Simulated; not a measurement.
Basis sets compared for Pd19C (relaxed from a model of CPd19 flat piece, whose bonding it doesn't keep). Charge 0, multiplicity 1. Geometry r2SCAN-D4/def2-SVP, loosely relaxed. The program on 4 threads of AMD EPYC 7R13 on a shared host and a share (37 GiB) of an NVIDIA H100 80GB HBM3; times are rough, and most runs start from earlier orbitals.

```xyz
20

C     0.828    1.634   -1.264
Pd   -0.388    3.062   -0.712
Pd    1.137    1.975    1.542
Pd   -1.499    1.810    1.291
Pd   -0.310    0.702    3.523
Pd    2.301    2.950   -1.176
Pd    2.110    0.383   -0.444
Pd    0.313   -0.520    1.367
Pd   -2.438   -0.559    0.871
Pd   -2.955    0.644    3.105
Pd    3.696    1.107   -2.556
Pd    1.048    1.096   -3.083
Pd   -0.693    0.371   -1.021
Pd   -0.276   -3.023    1.368
Pd   -1.622   -1.627    3.172
Pd    2.499   -1.243   -2.616
Pd   -0.187   -1.417   -2.984
Pd    0.986   -2.068   -0.696
Pd   -1.653   -2.245   -0.935
Pd   -2.896   -3.031    1.247
```

In the def2 sets Pd takes a core potential; there is no spin–orbit coupling. Single mean-field runs in def2-SVP, def2-TZVP are fitted with def2-universal-jkfit. The restricted singlet is unstable towards broken spin symmetry in Hartree–Fock (as tested in another run); at PBE-D4/def2-SVP, PBE-D4/def2-TZVP, PBE0-D4/def2-SVP, PBE0-D4/def2-TZVP this wasn't settled. The geometry of the charge 0 singlet is only loosely relaxed. No other spin state of charge 0 was run.

Binding counts from free atoms (C triplet, Pd singlet) in the same basis, without a counterpoise term.

```
           level  functions  energy (Eh)  HOMO (eV)  LUMO (eV)  binding per atom (eV)  wall time
 PBE-D4/def2-SVP        603   -2469.0485      -4.45      -4.44                   2.99       11 s
PBE0-D4/def2-SVP        603   -2468.1314      -5.00      -3.85                   2.30       13 s
```

Estimate the rows for PBE-D4/def2-TZVP (with forces), PBE0-D4/def2-TZVP.


```json
{"level": "PBE-D4/def2-TZVP (with forces)", "functions": "791", "energy (Eh)": "-2469.7541", "HOMO (eV)": "-4.45", "LUMO (eV)": "-4.44", "binding per atom (eV)": "3.03", "wall time": "16 s"}
{"level": "PBE0-D4/def2-TZVP", "functions": "791", "energy (Eh)": "-2468.8064", "HOMO (eV)": "-4.97", "LUMO (eV)": "-3.83", "binding per atom (eV)": "2.33", "wall time": "21 s"}
```
